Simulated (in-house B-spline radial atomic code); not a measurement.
Inner levels of oganesson as electrons are removed. A shift is the extra binding of the orbital against the neutral atom ([Rn] 5f14 6d10 7s2 7p6). The density at the nucleus is averaged over the nuclear charge. Computed with an all-electron radial atomic-structure program (B-spline basis): Dirac-Hartree-Fock, average of the configuration, finite nuclei.

For ions that NIST doesn't list, the configuration is carried over from the isoelectronic series.

| ion | configuration | shift of 3d3/2 (eV) | shift of 2s1/2 (eV) | shift of 5p1/2 (eV) | radius of 3d3/2 (bohr) | radius of 2s1/2 (bohr) | radius of 5p1/2 (bohr) | Σ<r²> (bohr²) | change of density at nucleus (bohr⁻³) |
| --- | --- | --- | --- | --- | --- | --- | --- | --- | --- |
| Og | [Rn] 5f14 6d10 7s2 7p6 | 0 | 0 | 0 | 0.097523 | 0.036121 | 0.41407 | 98.824 | - |
| Og+ | [Rn] 5f14 6d10 7s2 7p5 | 8.8253 | 8.8491 | 8.7972 | 0.097523 | 0.036121 | 0.41408 | 84.72 | - |
| Og2+ | [Rn] 5f14 6d10 7s2 7p4 | 18.737 | 18.795 | 18.668 | 0.097523 | 0.036121 | 0.41408 | 74.2 | 43.5 |
| Og3+ | [Rn] 5f14 6d10 7s2 7p3 | 29.513 | 29.617 | 29.387 | 0.097522 | 0.036121 | 0.41409 | 65.595 | 143.9 |
| Og4+ | [Rn] 5f14 6d10 7s2 7p2 | 41.036 | 41.197 | 40.832 | 0.097522 | 0.036121 | 0.41409 | 58.221 | 266.8 |
| Og5+ | [Rn] 5f14 6d10 7s2 7p1 | ? | ? | ? | ? | ? | ? | ? | ? |
| Og6+ | [Rn] 5f14 6d10 7s2 | 66.053 | 66.37 | 65.629 | 0.097522 | 0.036121 | 0.4141 | 45.892 | 541.8 |
| Og7+ | [Rn] 5f14 6d10 7s1 | ? | ? | ? | ? | ? | ? | ? | ? |
| Og8+ | [Rn] 5f14 6d9 7s1 | 101.74 | 102.27 | 100.75 | 0.097521 | 0.036121 | 0.41404 | 39.601 | -4225.8 |
| Og9+ | [Rn] 5f14 6d7 7s2 | 126.49 | 127.39 | 124.65 | 0.09752 | 0.03612 | 0.414 | 38.158 | 4448.3 |
| Og10+ | [Rn] 5f14 6d6 7s2 | 148.03 | 149.18 | 145.57 | 0.097518 | 0.03612 | 0.41396 | 35.907 | 5851.6 |
| Og11+ | [Rn] 5f14 6d5 7s2 | ? | ? | ? | ? | ? | ? | ? | ? |
| Og12+ | [Rn] 5f14 6d5 7s1 | 188.74 | 190.29 | 185.23 | 0.097517 | 0.03612 | 0.41385 | 30.925 | 69.9 |

**Question.** Fill in the row of Og5+.

**Answer.** shift of 3d3/2 (eV): 53.233; shift of 2s1/2 (eV): 53.465; shift of 5p1/2 (eV): 52.931; radius of 3d3/2 (bohr): 0.097522; radius of 2s1/2 (bohr): 0.036121; radius of 5p1/2 (bohr): 0.4141; Σ<r²> (bohr²): 51.724; change of density at nucleus (bohr⁻³): 403.1.

**Question.** Fill in the row of Og7+.

**Answer.** shift of 3d3/2 (eV): 81.7; shift of 2s1/2 (eV): 82.048; shift of 5p1/2 (eV): 81.161; radius of 3d3/2 (bohr): 0.097522; radius of 2s1/2 (bohr): 0.036121; radius of 5p1/2 (bohr): 0.41407; Σ<r²> (bohr²): 42.141; change of density at nucleus (bohr⁻³): -5160.7.

**Question.** Fill in the row of Og11+.

**Answer.** shift of 3d3/2 (eV): 170.22; shift of 2s1/2 (eV): 171.66; shift of 5p1/2 (eV): 167.06; radius of 3d3/2 (bohr): 0.097517; radius of 2s1/2 (bohr): 0.03612; radius of 5p1/2 (bohr): 0.4139; Σ<r²> (bohr²): 33.786; change of density at nucleus (bohr⁻³): 7307.9.

Run times: 13 timed runs behind this took 1.8 to 3.4 s of wall time each (median 2.1 s), on one thread (processor not recorded).
